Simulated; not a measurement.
Reactions of AlH5OSi, SMILES `[OH][AlH][SiH3]`.

Computed with an electronic-structure code on PBE0-D4/def2-TZVP structures; ΔE is electronic, products minus reactants. CBS: MP2 limit from def2 TZ/QZ plus the TZ coupled-cluster correction, frozen cores. This one scheme is used for every species. For Ga, Se outer-core shells are correlated without core-valence functions, which leaves a few kJ/mol of doubt a bond. Scalar relativity is left out up to krypton. Each species was taken in one conformer, which may not be the lowest. Close contacts that the SMILES don't draw, and that count in the energies: H···Al 2.01 Å in `[AlH2][S][AlH][SiH3]`; Se···Al 2.72 Å in `[OH][AlH][CH2][SeH]`; H···Al 1.82 Å in `[AlH2][SiH2][O][AlH][SiH3]`.

Q: Order these by ΔE at CCSD(T)/CBS, lowest first. (Best estimate.)
A. `[OH][AlH][SiH3]` + H₂S → `[SiH3][AlH][SH]` + H₂O
B. `[OH][AlH][SiH3]` + H₂ → `[AlH2][SiH3]` + H₂O
C. `[OH][AlH][SiH3]` + `BN[SiH2]F` → `BN([SiH3])[SiH2]F` + `[OH][AlH2]`
D. `[OH][AlH][SiH3]` + `BCN=C` → `C=[N][Al]([OH])[SiH3]` + `BC`
E. `[OH][AlH][SiH3]` + `[OH][Ga]1[CH2][S]1` → `[OH][Al]([OH])[SiH3]` + `[CH2]1[S][GaH]1`
F. `[OH][AlH][SiH3]` + `[AlH2][SH]` → `[AlH2][S][AlH][SiH3]` + H₂O
G. `[OH][AlH][SiH3]` + `O[SiH2][AlH2]` → `[AlH2][SiH2][O][AlH][SiH3]` + H₂O
H. `[OH][AlH][SiH3]` + `C[SeH]` → `[OH][AlH][CH2][SeH]` + SiH₄

A: D (-32.8 kcal/mol), E (-27.1 kcal/mol), G (-18.4 kcal/mol), C (-8.0 kcal/mol), H (-3.2 kcal/mol), F (+1.3 kcal/mol), A (+3.5 kcal/mol), B (+29.6 kcal/mol).

Largest T1 diagnostic: 0.015, for `[CH2]1[S][GaH]1`.

Wall times of runs on species here (2 to 13 atoms): PBE0-D4/def2-TZVP relaxation (22 runs), 0.15 s to 2.3 min each; PBE0-D4/def2-TZVP vibrational analysis (20 runs), 0.15 s to 5 min each. They ran on 2 to 4 threads of various AMD EPYC, Arm Neoverse and Intel Xeon processors (where recorded). Some hosts were shared, and the program was a development build.
